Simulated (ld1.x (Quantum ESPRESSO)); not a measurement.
cerium: TM pseudisation with PBEsol, scalar-relativistic reference atom.

The input file (ld1.x (Quantum ESPRESSO) 7.5):

```
&input
   title='Ce', zed=58., rel=1, dft='PBESOL', iswitch=3,
   config='[Xe] 4f1 5d1 6s2 6p0',
   nld=4, rlderiv=4.10, eminld=-2.0, emaxld=5.0, deld=0.02
 /
 &inputp
   pseudotype=2, tm=.true., lloc=0,
   nlcc=.true., new_core_ps=.true., rcore=1.15,
   file_pseudopw='Ce.UPF', file_wfcaegen='ae.wfc', file_wfcncgen='nc.wfc', file_beta='beta', file_chi='chi'
 /
4
6P  2  1   0.00   0.00  3.40  3.40  0.0
5D  3  2   1.00   0.00  3.70  3.70  0.0
4F  4  3   1.00   0.00  1.65  1.65  0.0
6S  1  0   2.00   0.00  3.80  3.80  0.0
 &test
   configts(1)='4f1 5d1 6s2 6p0'
 /
```

Command:

```bash
ld1.x < Ce.in > Ce.out
```

Output (shortened: banner, matrices, multipoles, cross overlaps and the repeated all-electron block are left out):

```
Program LD1 v.7.5
     --------------------------- All-electron run ----------------------------

     Ce
     scalar relativistic calculation

     atomic number is 58.00
     dft =PBESOL   lsd =0 sic =0 latt =0  beta=0.20 tr2=1.0E-14
     Exchange-correlation= PBESOL
                           (   1   4  10   8   0   0   0)
     mesh =1255 r(mesh) = 100.94310 a.u. xmin = -7.00 dx = 0.01250
     1 Ry =  13.60569312 eV, c = 137.03599908

     n l     nl                  e(Ry)          e(Ha)          e(eV)
     1 0     1S 1( 2.00)     -2958.5321     -1479.2660    -40252.8793
     2 0     2S 1( 2.00)      -473.7268      -236.8634     -6445.3818
     2 1     2P 1( 6.00)      -424.3235      -212.1617     -5773.2149
     3 0     3S 1( 2.00)      -101.9939       -50.9970     -1387.6982
     3 1     3P 1( 6.00)       -86.2843       -43.1422     -1173.9581
     4 0     4S 1( 2.00)       -20.6234       -10.3117      -280.5954
     4 1     4P 1( 6.00)       -15.4944        -7.7472      -210.8116
     3 2     3D 1(10.00)       -63.9573       -31.9787      -870.1839
     5 0     5S 1( 2.00)        -2.9850        -1.4925       -40.6124
     5 1     5P 1( 6.00)        -1.7070        -0.8535       -23.2247
     4 2     4D 1(10.00)        -8.1141        -4.0570      -110.3976
     4 3     4F 1( 1.00)        -0.3986        -0.1993        -5.4230
     5 2     5D 1( 1.00)        -0.2259        -0.1129        -3.0729
     6 0     6S 1( 2.00)        -0.2771        -0.1385        -3.7700
     6 1     6P 1( 0.00)        -0.0981        -0.0490        -1.3343

     final scf error:  4.6E-15 reached in  33 iterations

     Etot =  -17714.199227 Ry,   -8857.099613 Ha, -241013.958599 eV

     Ekin =   18774.876863 Ry,    9387.438431 Ha,  255445.213020 eV
     Encl =  -42917.060085 Ry,  -21458.530043 Ha, -583916.349258 eV
     Eh   =    6839.617506 Ry,    3419.808753 Ha,   93057.736867 eV
     Exc  =    -411.633511 Ry,    -205.816755 Ha,   -5600.559228 eV

     normalization and overlap integrals

     s(1S/1S) =  1.000000  <r> =   0.0246  <r2> =    0.0008  r(max) =   0.0158
     s(2S/2S) =  1.000000  <r> =   0.1052  <r2> =    0.0131  r(max) =   0.0887
     s(2P/2P) =  1.000000  <r> =   0.0924  <r2> =    0.0104  r(max) =   0.0717
     s(3S/3S) =  1.000000  <r> =   0.2788  <r2> =    0.0888  r(max) =   0.2534
     s(3P/3P) =  1.000000  <r> =   0.2768  <r2> =    0.0888  r(max) =   0.2502
     s(4S/4S) =  1.000000  <r> =   0.6375  <r2> =    0.4584  r(max) =   0.5928
     s(4P/4P) =  1.000000  <r> =   0.6750  <r2> =    0.5180  r(max) =   0.6154
     s(3D/3D) =  1.000000  <r> =   0.2537  <r2> =    0.0758  r(max) =   0.2049
     s(5S/5S) =  1.000000  <r> =   1.5165  <r2> =    2.5839  r(max) =   1.3697
     s(5P/5P) =  1.000000  <r> =   1.7596  <r2> =    3.5105  r(max) =   1.5520
     s(4D/4D) =  1.000000  <r> =   0.7445  <r2> =    0.6428  r(max) =   0.6551
     s(4F/4F) =  1.000000  <r> =   1.1046  <r2> =    1.6254  r(max) =   0.7061
     s(5D/5D) =  1.000000  <r> =   2.9501  <r2> =   10.5232  r(max) =   2.1751
     s(6S/6S) =  1.000000  <r> =   4.3238  <r2> =   21.1457  r(max) =   3.7231
     s(6P/6P) =  1.000000  <r> =   5.8520  <r2> =   39.2808  r(max) =   4.8407

     ------------------------ End of All-electron run ------------------------

     --------------------- Generating NC pseudopotential ---------------------

      Generating local pot.: lloc=0, matching radius rcloc =   3.8000

      Computing core charge for nlcc:

       r > 1.16 : true rho core
      Core charge pseudized with two Bessel functions
      Integrated core pseudo-charge :  21.84

      Wfc   6P  rcut= 3.369  Using Troullier-Martins method

      Wfc   5D  rcut= 3.723  Using Troullier-Martins method

      Wfc   4F  rcut= 1.632  Using Troullier-Martins method

     ------------------- End of pseudopotential generation -------------------

     Computing logarithmic derivative in   4.08911

       Warning: n=4, l=3 expected 0 nodes, found 1
       Setting wfc to zero for this iteration
       (This warning will only be printed once per wavefunction)

     Computing logarithmic derivative in   4.08911
     Computing the partial wave expansion
       no projector for channel:   0
     R is outside the sphere for l=    1 j= 0.00
     R is outside the sphere for l=    2 j= 0.00
     R is outside the sphere for l=    3 j= 0.00

     ---------------------- Testing the pseudopotential ----------------------

     Ce
     scalar relativistic calculation

     atomic number is 58.00   valence charge is  4.00
     dft =PBESOL   lsd =0 sic =0 latt =0  beta=0.20 tr2=1.0E-14
     mesh =1255 r(mesh) = 100.94310 xmin = -7.00 dx = 0.01250

     n l     nl             e AE (Ry)        e PS (Ry)    De AE-PS (Ry)
     4 3     4F   1( 1.00)       -0.39859       -0.39858       -0.00000
     3 2     5D   1( 1.00)       -0.22586       -0.22586        0.00000
     1 0     6S   1( 2.00)       -0.27709       -0.27709        0.00000
     2 1     6P   1( 0.00)       -0.09807       -0.09807       -0.00000

     eps = 2.6E-15  iter = 10

     Etot =  -17714.199227 Ry,   -8857.099613 Ha, -241013.958599 eV
     Etotps =   -45.393065 Ry,     -22.696533 Ha,    -617.604117 eV

     Ekin =      20.013926 Ry,      10.006963 Ha,     272.303336 eV
     Encl =      -5.615801 Ry,      -2.807901 Ha,     -76.406870 eV
     Ehrt =       4.706174 Ry,       2.353087 Ha,      64.030765 eV
     Ecxc =     -43.258970 Ry,     -21.629485 Ha,    -588.568271 eV
     (Ecc =     -39.709719 Ry,     -19.854859 Ha,    -540.278251 eV)
     Epseu=     -21.238394 Ry,     -10.619197 Ha,    -288.963077 eV

     ---------------------- End of pseudopotential test ----------------------
```

Note: ghost state, extra bound levels that the all-electron valence spectrum of the same l lacks: p at -181.7 eV. A true bound ghost makes a file unfit for plane-wave use.

Generation and configuration tests took about 2.3 s on one core of a shared server CPU.

Transferability test of the new file with ld1.x, input:

```
&input
   title='Ce', zed=58., rel=1, dft='PBESOL', iswitch=2,
   config='[Xe] 4f1 5d1 6s2 6p0'
 /
 &test
   file_pseudo='Ce.UPF', nconf=8,
   configts(1)='4f1 5d1 6s2 6p0',
   configts(2)='4f1 5d1 6s1 6p0',
   configts(3)='4f1 5d1 6s0 6p0',
   configts(4)='4f1 5d0 6s0 6p0',
   configts(5)='4f0 5d2 6s2 6p0',
   configts(6)='4f1 5d0 6s2 6p0',
   configts(7)='4f2 5d0 6s2 6p0',
   configts(8)='4f1 5d2 6s1 6p0'
 /
```

```bash
ld1.x < Ce.test.in > Ce.test.out
```

Pseudopotential blocks of its output, shortened (energy terms left out; the distinct warnings before each block abridged to one line each):

```
     Warning: n=4, l=3 expected 0 nodes, found 1
     ---------------------- Testing the pseudopotential ----------------------

     n l     nl             e AE (Ry)        e PS (Ry)    De AE-PS (Ry)
     4 3     4F   1( 1.00)       -0.39859       -0.39858       -0.00000
     3 2     5D   1( 1.00)       -0.22586       -0.22586        0.00000
     1 0     6S   1( 2.00)       -0.27709       -0.27709        0.00000
     2 1     6P   1( 0.00)       -0.09807       -0.09807       -0.00000

     eps = 2.7E-15  iter = 10

     Etot =  -17714.199227 Ry,   -8857.099613 Ha, -241013.958600 eV
     Etotps =   -45.393065 Ry,     -22.696533 Ha,    -617.604117 eV

     ---------------------- End of pseudopotential test ----------------------

          ---------------------- Testing the pseudopotential ----------------------

     n l     nl             e AE (Ry)        e PS (Ry)    De AE-PS (Ry)
     4 3     4F   1( 1.00)       -0.83377       -0.82974       -0.00403
     3 2     5D   1( 1.00)       -0.63096       -0.63155        0.00059
     1 0     6S   1( 1.00)       -0.62599       -0.62720        0.00121
     2 1     6P   1( 0.00)       -0.39981       -0.40067        0.00086

     eps = 8.5E-15  iter =  8

     Etot =  -17713.750676 Ry,   -8856.875338 Ha, -241007.855756 eV
     Etotps =   -44.944041 Ry,     -22.472020 Ha,    -611.494823 eV
     dEtot_ae =       0.448551 Ry
     dEtot_ps =       0.449025 Ry,   Delta E=      -0.000474 Ry

     ---------------------- End of pseudopotential test ----------------------

          ---------------------- Testing the pseudopotential ----------------------

     n l     nl             e AE (Ry)        e PS (Ry)    De AE-PS (Ry)
     4 3     4F   1( 1.00)       -1.33911       -1.34113        0.00201
     3 2     5D   1( 1.00)       -1.08906       -1.09668        0.00762  !
     1 0     6S   1( 0.00)       -1.00138       -1.00980        0.00842  !
     2 1     6P   1( 0.00)       -0.72863       -0.73745        0.00881  !

     eps = 2.3E-17  iter =  7

     Etot =  -17712.939444 Ry,   -8856.469722 Ha, -240996.818376 eV
     Etotps =   -44.128606 Ry,     -22.064303 Ha,    -600.400269 eV
     dEtot_ae =       1.259783 Ry
     dEtot_ps =       1.264459 Ry,   Delta E=      -0.004676 Ry

     ---------------------- End of pseudopotential test ----------------------

          ---------------------- Testing the pseudopotential ----------------------

     n l     nl             e AE (Ry)        e PS (Ry)    De AE-PS (Ry)
     4 3     4F   1( 1.00)       -2.10925       -2.18595        0.07670  !
     3 2     5D   1( 0.00)       -1.73585       -1.77255        0.03670  !
     1 0     6S   1( 0.00)       -1.50786       -1.53858        0.03072  !
     2 1     6P   1( 0.00)       -1.17120       -1.21496        0.04376  !

     eps = 9.1E-18  iter =  5

     Etot =  -17711.532899 Ry,   -8855.766449 Ha, -240977.681355 eV
     Etotps =   -42.700545 Ry,     -21.350273 Ha,    -580.970516 eV
     dEtot_ae =       2.666328 Ry
     dEtot_ps =       2.692520 Ry,   Delta E=      -0.026192 Ry

     ---------------------- End of pseudopotential test ----------------------

          ---------------------- Testing the pseudopotential ----------------------

     n l     nl             e AE (Ry)        e PS (Ry)    De AE-PS (Ry)
     4 3     4F   1( 0.00)       -0.84293       -1.02839        0.18546  !
     3 2     5D   1( 2.00)       -0.30011       -0.32967        0.02956  !
     1 0     6S   1( 2.00)       -0.29541       -0.28985       -0.00556  !
     2 1     6P   1( 0.00)       -0.10110       -0.10073       -0.00037

     eps = 8.8E-16  iter = 12

     Etot =  -17713.843472 Ry,   -8856.921736 Ha, -241009.118306 eV
     Etotps =   -44.959372 Ry,     -22.479686 Ha,    -611.703418 eV
     dEtot_ae =       0.355755 Ry
     dEtot_ps =       0.433693 Ry,   Delta E=      -0.077938 Ry

     ---------------------- End of pseudopotential test ----------------------

          ---------------------- Testing the pseudopotential ----------------------

     n l     nl             e AE (Ry)        e PS (Ry)    De AE-PS (Ry)
     4 3     4F   1( 1.00)       -1.00029       -1.04778        0.04749  !
     3 2     5D   1( 0.00)       -0.73778       -0.75058        0.01281  !
     1 0     6S   1( 2.00)       -0.69441       -0.69569        0.00128
     2 1     6P   1( 0.00)       -0.45058       -0.45211        0.00153

     eps = 4.9E-15  iter =  9

     Etot =  -17713.726953 Ry,   -8856.863476 Ha, -241007.532981 eV
     Etotps =   -44.915118 Ry,     -22.457559 Ha,    -611.101308 eV
     dEtot_ae =       0.472274 Ry
     dEtot_ps =       0.477948 Ry,   Delta E=      -0.005673 Ry

     ---------------------- End of pseudopotential test ----------------------

          Warning: convergence not achieved
     Warning: n=2, l=1 expected 0 nodes, found 1
     Warning: n=3, l=2 expected 0 nodes, found 1
     ---------------------- Testing the pseudopotential ----------------------

     n l     nl             e AE (Ry)        e PS (Ry)    De AE-PS (Ry)
     4 3     4F   1( 2.00)       -0.04810       -0.00433       -0.04377  !
     3 2     5D   1( 0.00)       -0.15630       -0.15630        0.00000
     1 0     6S   1( 2.00)       -0.25279       -0.26266        0.00988  !
     2 1     6P   1( 0.00)       -0.09150       -0.09150        0.00000

     eps = 5.5E-08  iter =201

     Etot =  -17714.224014 Ry,   -8857.112007 Ha, -241014.295844 eV
     Etotps =   -40.409794 Ry,     -20.204897 Ha,    -549.803253 eV
     dEtot_ae =      -0.024787 Ry
     dEtot_ps =       4.983272 Ry,   Delta E=      -5.008059 Ry

     ---------------------- End of pseudopotential test ----------------------

          ---------------------- Testing the pseudopotential ----------------------

     n l     nl             e AE (Ry)        e PS (Ry)    De AE-PS (Ry)
     4 3     4F   1( 1.00)       -0.28180       -0.24643       -0.03538  !
     3 2     5D   1( 2.00)       -0.15616       -0.15137       -0.00479
     1 0     6S   1( 1.00)       -0.23685       -0.23903        0.00219
     2 1     6P   1( 0.00)       -0.07611       -0.07805        0.00194

     eps = 8.9E-15  iter =  9

     Etot =  -17714.132608 Ry,   -8857.066304 Ha, -241013.052204 eV
     Etotps =   -45.322432 Ry,     -22.661216 Ha,    -616.643101 eV
     dEtot_ae =       0.066619 Ry
     dEtot_ps =       0.070633 Ry,   Delta E=      -0.004014 Ry

     ---------------------- End of pseudopotential test ----------------------
```
